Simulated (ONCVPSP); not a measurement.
**thorium (Th): what ONCVPSP 4.0.1 does with a changed input**

Command:

```bash
oncvpsp.x < Th.dat > Th.out
```

Input:

```
# ATOM AND REFERENCE CONFIGURATION
# atsym  z   nc   nv     iexc    psfile
  Th 90.00   13    4  -001012      upf
#
#   n    l    f
    1    0    2.00
    2    0    2.00
    2    1    6.00
    3    0    2.00
    3    1    6.00
    3    2   10.00
    4    0    2.00
    4    1    6.00
    4    2   10.00
    4    3   14.00
    5    0    2.00
    5    1    6.00
    5    2   10.00
    6    0    2.00
    6    1    6.00
    6    2    2.00
    7    0    1.50
#
# PSEUDOPOTENTIAL AND OPTIMIZATION
# lmax
    3
#
#   l,   rc,      ep,       ncon, nbas, qcut
    0    2.75    0.00    3    8    5.00
    1    3.15    0.00    3    6    4.50
    2    4.00    0.00    4    9    4.60
    3    3.85    0.02    4    9    3.20
#
# LOCAL POTENTIAL
# lloc, lpopt,  rc(5),   dvloc0
    4    1    2.20    2.00
#
# VANDERBILT-KLEINMAN-BYLANDER PROJECTORs
# l, nproj, debl
    0    2    1.30
    1    2    1.30
    2    2    1.40
    3    2    3.60
#
# MODEL CORE CHARGE
# icmod, fcfact, rcfact
    2    0.45    1.05
#
# LOG DERIVATIVE ANALYSIS
# epsh1, epsh2, depsh
    5.00   -3.00    0.02
#
# OUTPUT GRID
# rlmax, drl
    6.00    0.01
#
# TEST CONFIGURATIONS
# ncnf
    4
# nvcnf
#   n    l    f
    4
    6    0    2.00
    6    1    6.00
    6    2    2.00
    7    0    2.00
#
    4
    6    0    2.00
    6    1    6.00
    6    2    2.00
    7    0    1.00
#
    4
    6    0    2.00
    6    1    6.00
    6    2    2.00
    7    0    0.00
#
    4
    6    0    2.00
    6    1    6.00
    6    2    1.00
    7    0    0.00
#
```

This is an input that runs to its end, with one change: epsh1 and epsh2 swapped.

Q: How does the run end?

A: The program refuses the input: "test_data: must have epsh2 > epsh1".

```
ONCVPSP  (Optimized Norm-Conservinng Vanderbilt PSeudopotential)
scalar-relativistic version 4.0.1

test_data: must have epsh2 > epsh1
ERROR: test_data found   1 ERROR; stopping
```
